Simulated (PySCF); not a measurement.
Species: C7H8NSi (doublet state).
Numbering: `[H]/[N:1]=[CH:2]/[c:3]1[cH:4][cH:5][cH:6][c:7]([SiH2:8])[cH:9]1` (hydrogens: H10 on N1; H11 on C2; H12 on C4; H13 on C5; H14 on C6; H15, H16 on Si8; H17 on C9)

Cartesian coordinates in Å at the GFN2-xTB level; atoms count from 1:
```xyz
17
C7H8NSi angstrom
N     -1.8098   -1.5744    1.9663
C     -2.0548   -0.6199    1.1769
C     -1.0167   -0.0452    0.3319
C     -1.3113    1.0407   -0.5018
C     -0.3167    1.5789   -1.3032
C      0.9580    1.0561   -1.2857
C      1.2854   -0.0346   -0.4541
Si     2.9757   -0.7483   -0.4247
C      0.2677   -0.5687    0.3461
H     -2.6044   -1.9025    2.5102
H     -3.0451   -0.1516    1.0629
H     -2.3089    1.4553   -0.5167
H     -0.5431    2.4169   -1.9476
H      1.7228    1.4887   -1.9157
H      3.3009   -1.8284    0.4814
H      4.0328   -0.1433   -1.2109
H      0.4605   -1.4075    0.9979
```

The hyperfine couplings belong to this conformer and change with its torsions.

Level of theory: UKS B3LYP, pcH-1 on C H N Si, non-relativistic, mean-field spin-orbit, GIAO in PySCF 2.14.0. Isolated species at its GFN2-xTB geometry (one conformer only). The geometry wasn't refined by DFT: couplings that depend on bond lengths, twists or pyramidal angles can differ widely from those at the functional's own minimum, by a factor of two or more for some ions and for spin on atoms past the first row. Stability of the SCF solution: not tested.

(1) Give the isotropic g value and a_iso(29Si) at Si8.

(2) Take this nucleus alone (I = 1/2, g_N = -1.1106) with S = 1/2. Where do its 2 lines fall at 9.71 GHz to first order, to second order and exactly?

(3) Someone takes the midpoint and the distance of the outer exact lines at face value. What g and a result?

(4) Give the zero-field levels of this pair of spins.

Results:

(1) g_iso = 2.00360 and a = -140.74 MHz, or -5.019 mT (Mulliken spin population +0.98). 29Si makes up about 4.7 % of the natural element, so this concerns labelled samples or satellites.

(2) First order: B = B0 − a·mI with B0 = 346.256 mT. Second order subtracts a²[I(I+1) − mI²]/(2B0). The exact fields come from the Breit–Rabi levels of H = g μB B Sz − g_N μN B Iz + a S·I.

```tsv
mI	first order (mT)	second order (mT)	exact (mT)	exact − first order
−1/2	343.747	343.729	343.729	-0.018
+1/2	348.766	348.747	348.747	-0.018
```

(3) Their midpoint, 346.238 mT, gives an apparent g of 2.00370 (true 2.00360), and their distance over 2I an apparent |a| of 5.019 mT (true 5.019).

(4) F = I ± 1/2 = 1 and 0, at a·I/2 = -35.2 MHz and −a(I+1)/2 = +105.6 MHz, that is |a|(I + 1/2) = 140.7 MHz apart; F = 1 lies lower.

Other couplings of abundant isotopes, left aside here: 2 × 1H 48 MHz, 1 × 1H 9 MHz, 1 × 1H 9 MHz, 1 × 1H 8 MHz, 1 × 1H 3 MHz, 1 × 1H 1 MHz.

Class means assume fast exchange of nuclei equivalent by connectivity; if that motion is slow, each nucleus keeps its own coupling.

The PySCF run behind this (17 atoms in its input) took 4.1 min of wall time on one thread of AMD EPYC, with a peak memory of 1.1 GiB. The host was shared with other jobs.
